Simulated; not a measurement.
Rf2+, configuration [Rn] 5f14 7s2 (the NIST ground configuration). Calculated with a radial shooting solver on a logarithmic mesh with Libxc functionals: scalar-relativistic Kohn-Sham, LDA (Slater exchange, Perdew-Wang correlation), spin-polarised, spherical densities, finite nucleus; Fermi nuclear charge, rms radius 5.95 fm (estimated from 0.836 A^(1/3) + 0.57 fm); hard spherical wall at 4 bohr.

Unscreened Slater integrals over Kohn-Sham orbitals (cm^-1). They are taken over the spin-up orbitals. Empty in this configuration: 6d.

F0(7s,7s): 84294
F0(7s,5f): 103550
G3(7s,5f): 7181.7
F0(7s,6p): 97243
G1(7s,6p): 14562
F0(7s,6s): 101040
G0(7s,6s): 5714.5
F0(7s,6d): 89905
G2(7s,6d): 35962
F0(5f,5f): 212650
F2(5f,5f): 105900
F4(5f,5f): 69456
F6(5f,5f): 51142
F0(5f,6p): 158170
F2(5f,6p): 66237
G2(5f,6p): 38962
G4(5f,6p): 29362
F0(5f,6s): 186920
G3(5f,6s): 54773
F0(5f,6d): 120800
F2(5f,6d): 37743
F4(5f,6d): 19337
G1(5f,6d): 17558
G3(5f,6d): 14082
G5(5f,6d): 10863
F0(6p,6p): 136790
F2(6p,6p): 74856
F0(6p,6s): 150870
G1(6p,6s): 90345
F0(6p,6d): 112260
F2(6p,6d): 55640
G1(6p,6d): 61968
G3(6p,6d): 39061
F0(6s,6s): 173010
F0(6s,6d): 118080
G2(6s,6d): 28457
F0(6d,6d): 99568
F2(6d,6d): 55499
F4(6d,6d): 37764

Time and hardware: the run behind this needed 0.44 s of wall time on one thread (processor not recorded).
